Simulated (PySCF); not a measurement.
**Peak assignment**

Geometry (Å), atoms numbered from 1 in this order:
```xyz
16

C    -2.4086    0.1764   -0.7905
Si   -1.3472   -0.7728    0.4576
N     0.3119   -0.1893    0.3330
C     1.0857    0.4189    1.2895
C     2.3119    0.7063    0.7750
C     2.3237    0.2588   -0.5710
C     1.0908   -0.2706   -0.7772
F     0.5771   -0.8376   -1.8816
H    -2.0562    0.0156   -1.8062
H    -3.4438   -0.1479   -0.7460
H    -2.3876    1.2470   -0.5998
H    -1.3051   -2.2089    0.1792
H    -1.7004   -0.4860    1.8481
H     0.6868    0.5950    2.2675
H     3.1255    1.1818    1.2855
H     3.1280    0.3225   -1.2746
```

Theory: NMR shieldings at PBE0/pcSseg-1/GIAO, GFN2-xTB geometry, in PySCF 2.14.0 with density-fitted response routines (one averaged value for each set of equivalent atoms, a single conformation, isolated molecule, no relativistic terms).

Scale: TMS for 13C and 1H (reference shieldings calculated alike).

**Question.** Assign these signals to the numbered atoms. 13C{1H} NMR (computed): δ 160.5, 117.3, 114.1, 94.2, -2.6.

**Answer.** 
| δ (ppm) | atoms | environment | reason |
| --- | --- | --- | --- |
| 160.5 | C7 | aromatic carbon bearing fluorine | σ withdrawal by the attached heteroatom moves it downfield of the ring CH carbons |
| 117.3 | C4 | aromatic CH next to a ring nitrogen | – |
| 114.1 | C5 | aromatic CH | – |
| 94.2 | C6 | aromatic CH | – |
| -2.6 | C1 | methyl carbon bonded to Si | an electropositive neighbour leaves it electron-rich and shielded |

**Question.** Assign these signals to the numbered atoms. 1H NMR (400 MHz, computed): δ 6.29 (m, 1H), 6.07 (m, 1H), 5.86 (m, 1H), 5.12 (q, 2H), 0.53 (t, 3H).

**Answer.** 
```tsv
δ (ppm)	atoms	environment	reason
6.29	H15	hydrogen on an aromatic CH	aromatic region
6.07	H14	hydrogen on an aromatic CH next to a ring nitrogen	it sits in the deshielding region of the aromatic ring current
5.86	H16	hydrogen on an aromatic CH	–
5.12	H12/H13	hydrogen on a silicon bonded to C, N	–
0.53	H9/H10/H11	hydrogen on a methyl carbon bonded to Si	an electropositive neighbour shields it, as in TMS itself
```

Splittings by 19F in the carbon and heteronuclear signals aren't shown, as no couplings were computed. Shifts are as computed. Against solution values, carbons near 30 ppm lie about +3 ppm off and those near 130 ppm about +5 ppm (rms about the fit 2.1 ppm; single classes can miss by 10 ppm). Of 1328 compounds with measured shifts, 309 miss one by over three times the rms of a fit or turn the order of signals round; such compounds aren't used in these exercises. Signals without a measured value on file couldn't be tested in this way; 1H shifts scatter by 0.2 ppm about their fit, and single ones miss by 0.5 ppm. No couplings were computed; multiplicities are counted from neighbouring protons, with m where these are inequivalent, close in shift, in a saturated or five-membered ring or joined by F or P, and br s for small geminal =CH2 splittings.

Run time: the PBE0/pcSseg-1 NMR shielding run behind this (16 atoms in its input) took 25 s of wall time on one thread of Arm Neoverse V1, with a peak memory of 0.83 GiB. The host was shared with other jobs.
